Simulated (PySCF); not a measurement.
Molecule: `C[O][GaH2-][AsH3+]`, CH8AsGaO.

Mapped SMILES: `[CH3:1][O:2][GaH2-:3][AsH3+:4]`. Hydrogens are named by the atom that carries them.

Geometry PBE0-D3(BJ)/def2-SVP throughout; GIAO in PySCF, gas phase, one conformer, non-relativistic; equivalent atoms averaged; basis pcSseg-1.

Q: How do the absolute shieldings σ depend on the functional? (ppm; last column core-seconds on shared hosts with different chips, so compare them loosely; the GGAs took longer than the global hybrids here, which isn't the general rule, and the cause wasn't traced)

A: 
```tsv
functional	kind	C1	O2	Ga3	As4	H(Ga3)	H(As4)	H(C1)	core-s
HF	Hartree–Fock	139.9	357.0	1672.8	1895.7	27.55	28.28	28.37	16
LDA	LDA	119.0	268.7	1333.6	1795.4	25.31	27.38	26.73	31
PBE	GGA	119.5	268.0	1395.0	1777.2	26.07	27.90	27.22	37
BLYP	GGA	114.0	259.9	1389.3	1734.7	26.26	28.16	27.35	37
BP86	GGA	118.8	267.2	1387.5	1769.5	26.07	27.94	27.28	38
OPBE	GGA	127.6	279.2	1438.7	1780.6	26.40	27.87	27.40	38
KT2	GGA	123.4	269.0	1449.6	1830.4	26.07	27.91	27.23	38
KT3	GGA	124.1	271.2	1477.0	1789.6	26.58	28.15	27.48	38
B97-D	GGA	119.5	268.7	1423.5	1741.0	26.38	28.11	27.46	38
B3LYP	global hybrid	120.2	287.1	1446.8	1771.6	26.52	28.13	27.57	28
PBE0	global hybrid	126.6	299.7	1469.1	1818.1	26.44	27.92	27.52	28
mPW1PW91	global hybrid	125.7	298.6	1465.4	1805.7	26.51	27.97	27.59	28
WP04	global hybrid	113.9	278.9	1488.2	1670.3	27.43	28.59	28.07	19
B97-2	global hybrid	126.1	295.6	1476.3	1792.2	26.62	28.05	27.64	18
BHandHLYP	global hybrid	128.1	319.0	1533.7	1821.3	26.90	28.14	27.86	18
CAM-B3LYP	range-separated hybrid	124.6	306.2	1456.0	1795.3	26.54	28.05	27.58	26
wB97X-D	range-separated hybrid	126.9	307.4	1467.8	1807.9	26.59	28.08	27.68	25
LC-wPBE	range-separated hybrid	132.2	325.7	1459.1	1821.1	26.70	27.98	27.71	34
```

Q: Which nucleus moves most, in ppm?

A: Ga3 (Ga bonded to As, O, 2 H): from 1333.6 ppm with LDA to 1672.8 ppm with HF. The smallest spread is 1.22 ppm, at H(As4). Proton shifts span only some 12 ppm, so a few tenths of a ppm matter as much there as several ppm in carbon.

Relativistic effects, spin–orbit coupling among them, are left out; they matter for As, Ga and for the light atoms bonded to it.
